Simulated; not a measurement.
Results of a calculation; reference values are marked as such.
Ionisation ladder of nobelium, from No I to No VI. Each ion is in the ground configuration listed by NIST, and IE = E(next ion) - E(this ion). Code: a radial shooting solver on a logarithmic mesh with Libxc functionals. Model: scalar-relativistic Kohn-Sham, PBE, spin-polarised, spherical densities, point nucleus; open shells are filled with parallel spins first (spin-orbit coupling, left out, can overturn this in heavy ions).

species,configuration,E (hartree),"IE, Delta-SCF (eV)",-e(HOMO) (eV),HOMO,"IE, NIST (eV)",kind,error (eV)
No I,[Rn] 5f14 7s2,-36592.4932,6.699,4.128,7s,6.626,exp.,+0.073
No II,[Rn] 5f14 7s1,-36592.2470,13.125,10.130,7s up,12.93,theory,+0.195
No III,[Rn] 5f14,-36591.7646,28.559,20.928,5f,25.8,semi-emp.,+2.759
No IV,[Rn] 5f13,-36590.7151,44.770,36.367,5f down,41.5,semi-emp.,+3.270
No V,[Rn] 5f12,-36589.0698,62.327,53.293,5f down,60,theory,+2.327
No VI,[Rn] 5f11,-36586.7793,81.031,71.451,5f down,74,theory,+7.031

Reference values: NIST Atomic Spectra Database (exp. = measured, semi-emp. = semi-empirical, theory = theoretical value adopted there). The ionisation energy per charge of the ion left behind rises most, in proportion, at No III ([Rn] 5f14), from 6.563 to 9.520 eV. Against the entries that are not theoretical the mean signed error is +6.6 % and the largest +10.7 %. Open shells are spherical and high-spin; term and fine-structure splittings are not resolved. Spin-orbit splitting is averaged out at the scalar-relativistic level.

Cost: 7 timed runs behind this took 0.46 to 7.4 s of wall time each (median 0.51 s), on one thread (processor not recorded).
